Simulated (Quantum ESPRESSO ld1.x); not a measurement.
Input (ld1.x (Quantum ESPRESSO 7.5)):

```
 &input
    zed=101.0,
    iswitch=1,
    rel=2,
    dft='RXC-VWN',
    config='[Hg] 5f3 6p0 7s0',
    rel_dist='energy',
    lsmall=.true.,
    prefix='ld1',
    max_out_wfc=37,
    file_charge='ld1.rho',
 /
```

It prints (banner and zero overlaps left out):

```
     Program LD1 v.7.5 starts

     --------------------------- All-electron run ----------------------------

     dirac relativistic calculation

     atomic number is101.00
     dft =RXC-VWN   lsd =0 sic =0 latt =0  beta=0.20 tr2=1.0E-14
     Exchange-correlation= RXC-VWN
                           (   3   2   0   0   0   0   0)
     mesh =2153 r(mesh) =  99.57185 a.u. xmin = -8.00 dx = 0.00800
     1 Ry =  13.60569312 eV, c = 137.03599908

     n l j   nl                  e(Ry)          e(Ha)          e(eV)
     Spin orbit split results
     1 0 0.5 1S 1( 2.00)    -10686.9856     -5343.4928   -145403.8470
     2 0 0.5 2S 1( 2.00)     -2095.0024     -1047.5012    -28503.9602
     2 1 0.5 2P 1( 2.00)     -2025.6023     -1012.8012    -27559.7235
     2 1 1.5 2P 1( 4.00)     -1580.0922      -790.0461    -21498.2496
     3 0 0.5 3S 1( 2.00)      -565.7643      -282.8821     -7697.6148
     3 1 0.5 3P 1( 2.00)      -534.5937      -267.2969     -7273.5184
     3 1 1.5 3P 1( 4.00)      -429.2350      -214.6175     -5840.0394
     4 0 0.5 4S 1( 2.00)      -172.2918       -86.1459     -2344.1492
     4 1 0.5 4P 1( 2.00)      -157.9345       -78.9673     -2148.8087
     4 1 1.5 4P 1( 4.00)      -129.0518       -64.5259     -1755.8395
     3 2 1.5 3D 1( 4.00)      -382.4974      -191.2487     -5204.1429
     3 2 2.5 3D 1( 6.00)      -362.3149      -181.1575     -4929.5459
     5 0 0.5 5S 1( 2.00)       -60.8084       -30.4042      -827.3407
     5 1 0.5 5P 1( 2.00)       -54.7796       -27.3898      -745.3150
     5 1 1.5 5P 1( 4.00)       -46.8162       -23.4081      -636.9667
     4 2 1.5 4D 1( 4.00)      -107.0144       -53.5072     -1456.0057
     4 2 2.5 4D 1( 6.00)      -101.8841       -50.9421     -1386.2043
     6 0 0.5 6S 1( 2.00)       -28.1693       -14.0846      -383.2624
     5 2 1.5 5D 1( 4.00)       -37.9511       -18.9756      -516.3516
     5 2 2.5 5D 1( 6.00)       -36.6788       -18.3394      -499.0410
     4 3 2.5 4F 1( 6.00)       -72.7432       -36.3716      -989.7215
     4 3 3.5 4F 1( 8.00)       -71.2954       -35.6477      -970.0230
     5 3 2.5 5F 1( 3.00)       -26.1483       -13.0741      -355.7651
     5 3 3.5 5F 1( 0.00)       -25.8686       -12.9343      -351.9601
     6 1 0.5 6P 1( 0.00)       -25.7505       -12.8752      -350.3532
     6 1 1.5 6P 1( 0.00)       -23.2393       -11.6196      -316.1865
     7 0 0.5 7S 1( 0.00)       -16.4310        -8.2155      -223.5557
     Averaged results
     1 0     1S 1( 2.00)    -10686.9856     -5343.4928   -145403.8470
     2 0     2S 1( 2.00)     -2095.0024     -1047.5012    -28503.9602
     2 1     2P 1( 6.00)     -1728.5956      -864.2978    -23518.7409
     3 0     3S 1( 2.00)      -565.7643      -282.8821     -7697.6148
     3 1     3P 1( 6.00)      -464.3546      -232.1773     -6317.8657
     4 0     4S 1( 2.00)      -172.2918       -86.1459     -2344.1492
     4 1     4P 1( 6.00)      -138.6794       -69.3397     -1886.8292
     3 2     3D 1(10.00)      -370.3879      -185.1940     -5039.3847
     5 0     5S 1( 2.00)       -60.8084       -30.4042      -827.3407
     5 1     5P 1( 6.00)       -49.4707       -24.7353      -673.0828
     4 2     4D 1(10.00)      -103.9363       -51.9681     -1414.1249
     6 0     6S 1( 2.00)       -28.1693       -14.0846      -383.2624
     5 2     5D 1(10.00)       -37.1878       -18.5939      -505.9652
     4 3     4F 1(14.00)       -71.9159       -35.9579      -978.4652
     5 3     5F 1( 3.00)       -25.9884       -12.9942      -353.5908
     6 1     6P 1( 0.00)       -24.0763       -12.0382      -327.5754
     7 0     7S 1( 0.00)       -16.4310        -8.2155      -223.5557

     final scf error:  9.9E-15 reached in  35 iterations

     Etot =  -71281.879807 Ry,  -35640.939904 Ha, -969839.381885 eV

     Ekin =   92739.538274 Ry,   46369.769137 Ha, 1261785.698118 eV
     Encl = -186932.748804 Ry,  -93466.374402 Ha,-2543349.614864 eV
     Eh   =   23792.393614 Ry,   11896.196807 Ha,  323712.006173 eV
     Exc  =    -881.062891 Ry,    -440.531445 Ha,  -11987.471312 eV
```

Run on one thread of a shared host, so times are rough (Intel(R) Xeon(R) Processor @ 2.60GHz): 0.95 s of CPU time, 0.97 s wall, 35 iterations on 2153 mesh points.
